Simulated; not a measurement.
Reactions of BH5NSb, SMILES `N[BH][SbH2]`.

Computed with an electronic-structure code on PBE0-D4/def2-TZVP structures; ΔE is electronic, products minus reactants. CBS: MP2 limit from def2 TZ/QZ plus the TZ coupled-cluster correction, frozen cores. This one scheme is used for every species. DFT in def2-TZVPP. def2 core potentials past Kr. For Sb, Se outer-core shells are correlated without core-valence functions, which leaves a few kJ/mol of doubt a bond. Scalar relativity is left out up to krypton. One conformer a species, not always the lowest.

```json
{"reaction": "`N[BH][SbH2]` + `C[NH][AlH][OH]` → `O[BH][SbH2]` + `C[NH][AlH][NH2]`", "CCSD(T)/CBS(def2) (kcal/mol)": "?"}
{"reaction": "`N[BH][SbH2]` + `[SiH3][SeH]` → `NB[Se][SiH3]` + `[SbH3]`", "CCSD(T)/CBS(def2) (kcal/mol)": "-12.5"}
{"reaction": "`N[BH][SbH2]` + NH₃ → `[NH2][SbH2]` + `BN`", "CCSD(T)/CBS(def2) (kcal/mol)": "8.0"}
{"reaction": "`N[BH][SbH2]` + `[SiH3]B1C[SiH2]1` → `N[B]([SiH3])[SbH2]` + `B1C[SiH2]1`", "CCSD(T)/CBS(def2) (kcal/mol)": "3.2"}
{"reaction": "`N[BH][SbH2]` + `C[SiH](N)[AlH2]` → `C[SiH]([AlH2])[SbH2]` + `NBN`", "CCSD(T)/CBS(def2) (kcal/mol)": "-25.7"}
{"reaction": "`N[BH][SbH2]` + `[Cl][AlH][Cl]` → `N[BH][Al]([Cl])[Cl]` + `[SbH3]`", "CCSD(T)/CBS(def2) (kcal/mol)": "?"}
{"reaction": "`N[BH][SbH2]` + `C#CO` → `C#C[O][SbH2]` + `BN`", "CCSD(T)/CBS(def2) (kcal/mol)": "-2.5"}
```

Task: Fill in the missing values. (Best estimate.)

Result: the program gave: `N[BH][SbH2]` + `C[NH][AlH][OH]` → `O[BH][SbH2]` + `C[NH][AlH][NH2]`: +12.9 kcal/mol; `N[BH][SbH2]` + `[Cl][AlH][Cl]` → `N[BH][Al]([Cl])[Cl]` + `[SbH3]`: +5.5 kcal/mol.

Largest T1 diagnostic: 0.015, for `C#C[O][SbH2]`.

Wall-clock times of runs on species here (4 to 12 atoms): PBE0-D4/def2-TZVPP single point (20 runs), 0.35 to 5 s each; PBE0-D4/def2-TZVP relaxation (20 runs), 1.9 s to 2.9 min each; CCSD(T)/def2-TZVPP single point (20 runs), 1.6 s to 7.1 min each; PBE0-D4/def2-TZVP vibrational analysis (18 runs), 3.5 s to 4 min each. They ran on 2 to 4 threads of various AMD EPYC, Arm Neoverse and Intel Xeon processors (where recorded). Some hosts were shared, so the times are rough. The program was a development build.
